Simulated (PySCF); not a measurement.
Precursor series Zr NH2-OCH3. Isolated molecules, 0 K electronic values unless said otherwise. One relaxed conformer stands for each flexible species; it need not be the lowest.

Calculation: PBE-D3(BJ)/def2-TZVP // PBE-D3(BJ)/def2-SVP (PySCF). 

```tsv
species	coordination number	HOMO–LUMO gap (eV)	LUMO (eV)
0 of 4 NH2 replaced by OCH3 ([Zr(NH2)4])	4	4.50	-0.84
2 of 4 NH2 replaced by OCH3 ([Zr(NH2)2(OCH3)2])	…	4.35	-0.93
3 of 4 NH2 replaced by OCH3 ([Zr(NH2)(OCH3)3])	…	4.77	-0.65
4 of 4 NH2 replaced by OCH3	4	5.47	…
```

Problem. Fill in the missing entries.

Solution. 
- 2 of 4 NH2 replaced by OCH3 ([Zr(NH2)2(OCH3)2]), coordination number: 4
- 3 of 4 NH2 replaced by OCH3 ([Zr(NH2)(OCH3)3]), coordination number: 4
- 4 of 4 NH2 replaced by OCH3, LUMO (eV): -0.54
